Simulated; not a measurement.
V II, 22 electrons, occupied as [Ar] 3d3 4s1 (not the ground configuration).

All-electron calculation, non-relativistic Kohn-Sham, B86b exchange with PBE correlation, spin-unpolarised, spherical densities, point nucleus. Program: a radial shooting solver on a logarithmic mesh with Libxc functionals.

Energy parts (hartree):
| part | energy |
|---|---|
| total | -943.55051 |
| kinetic | 942.73831 |
| electron-nucleus | -2230.52705 |
| Hartree | 389.14570 |
| exchange-correlation | -44.90748 |

Orbitals (lengths in bohr, moments of r in powers of bohr):
| orbital | occ. | eigenvalue (hartree) | <r^2> |
|---|---|---|---|
| 1s | 2 | -196.0472 | 0.006030 |
| 2s | 2 | -22.15344 | 0.1142 |
| 2p | 6 | -18.72933 | 0.09316 |
| 3s | 2 | -2.82154 | 1.055 |
| 3p | 6 | -1.89333 | 1.224 |
| 3d | 3 | -0.47128 | 2.482 |
| 4s | 1 | -0.39830 | 10.66 |

The highest occupied level is 4s at -10.838 eV. The density falls to 0.001 e/bohr^3 at r = 4.11 bohr. Virial ratio -V/T = 2.00086. Summed over all electrons, <r^2> = 28.36 bohr^2, which gives a Langevin (diamagnetic) susceptibility term of -22.5 x 10^-6 cm^3/mol. The electron density at the nucleus is 8188 e/bohr^3.

The calculation behind this took 0.07 s (wall time) on one thread (processor not recorded).
